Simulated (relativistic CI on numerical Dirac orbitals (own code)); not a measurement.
Rn LXXIX: computed level list

Computed by Dirac-Coulomb-Breit CI, separate exchange-only KLI orbitals for each configuration, model QED (radiative potential, 1s self-energy scaled to tabulated hydrogen-like ionisation energies), unscaled Slater integrals (own radial code, finite nucleus).

Configurations in the expansion (outside the closed core 1s2): 2s²2p⁴, 2s2p⁵, 2p⁶, 2s²2p³3s, 2p⁵3s, 2s²2p³3p, 2p⁵3p, 2s²2p³3d, 2p⁵3d, 2s2p⁴3s, 2s2p⁴3p, 2s2p⁴3d, 2s²2p³4s, 2s²2p³4p, 2s²2p³4d, 2s²2p³4f, 2s²2p²3s², 2s²2p²3s3p, 2s²2p³5s, 2s²2p²3s3d, 2s²2p³5p, 2s²2p²3p², 2s2p⁴4s, 2s²2p³5d, 2s²2p³5f, 2s²2p³5g, 2s2p⁴4p, 2s²2p²3p3d, 2s2p⁴4d, 2s2p⁴4f, 2s2p³3s², 2s²2p²3d², 2s2p³3s3p, 2s2p³3s3d, 2s2p³3p², 2s2p³3p3d. Levels of other configurations are missing.

The lowest level is 2s²2p⁴ ³P2, with 67 % of that term; Hund's rules for 2s²2p⁴ give ³P with J = 2, in agreement.

```
No.  Configuration  Term  J   E (eV)    %  Landé g  Lifetime (s)
  1         2s²2p⁴    ³P  2      0.0   67    1.289              
  2         2s²2p⁴    ¹S  0     77.0   66               7.00e-03
  3         2s²2p⁴    ³P  1   2841.6  100    1.457      4.30e-12
  4         2s²2p⁴    ¹D  2   2859.9   67    1.108      9.70e-12
  5          2s2p⁵   ³P°  2   3363.0  100    1.447      2.22e-14
  6          2s2p⁵   ¹P°  1   3468.9   64    1.135      9.07e-15
  7         2s²2p⁴    ³P  0   5741.4   65               1.35e-12
  8          2s2p⁵   ³P°  0   6221.8  100               1.11e-14
  9          2s2p⁵   ³P°  1   6264.0   64    1.252      1.05e-14
 10            2p⁶    ¹S  0   6877.9   99               5.47e-15
 11       2s²2p³3s   ³P°  2  11669.2   49    1.464      3.95e-15
 12       2s²2p³3s   ¹P°  1  11680.5   33    1.120      1.70e-15
 13       2s²2p³3p    ³P  1  11826.2   33    1.450      2.69e-13
 14       2s²2p³3p    ³D  2  11826.9   26    1.132      1.66e-13
 15       2s²2p³3p    ³D  3  12642.8   51    1.303      1.04e-13
 16       2s²2p³3p    ³P  1  12643.7   34    1.310      1.05e-13
 17       2s²2p³3p    ³P  2  12679.8   46    1.299      1.09e-13
 18       2s²2p³3p    ³P  0  12713.0   68               6.34e-14
 19       2s²2p³3d   ³D°  2  12787.3   33    1.023      3.34e-15
 20       2s²2p³3d   ³F°  3  12796.5   27    1.047      1.04e-14
 21       2s²2p³3d   ³D°  1  12801.7   36    1.051      1.28e-15
 22       2s²2p³3d   ³P°  0  12808.4   65               2.02e-13
 23       2s²2p³3d   ³F°  4  12982.2   52    1.223      2.01e-12
 24       2s²2p³3d   ³D°  2  12996.8   34    1.204      5.15e-16
 25       2s²2p³3d   ³D°  3  13015.0   49    1.201      2.29e-16
 26       2s²2p³3d   ³D°  1  13031.8   31    1.085      3.39e-16
 27       2s²2p³3s   ⁵S°  2  14495.2   55    1.565      7.36e-15
 28       2s²2p³3s   ³S°  1  14510.4   55    1.284      1.64e-15
 29       2s²2p³3s   ³D°  3  14519.2  100    1.284      5.63e-15
 30       2s²2p³3s   ¹D°  2  14530.8   67    1.003      1.78e-15
```

Energies count from the lowest computed level; ° marks odd parity; lifetimes are radiative, by E1, M1, E2, M2 decay to levels of this space only.

The mean weight of the leading LS term, summed over parents, in these 30 levels is 58 %, and that of the leading jj configuration (from the same eigenvectors) 100 %, so jj coupling describes them better and the LS labels are nominal.

At this charge energies of transitions that change n are usually good to better than 1 %, and those within a shell (Δn = 0) to a few per cent.

LS names give the leading component of a level, which can be under half, so a name can repeat, a term be missing and a line seem to break the LS rules.

Run time: the calculation behind this needed 3.8 s of wall time on one thread (processor not recorded).
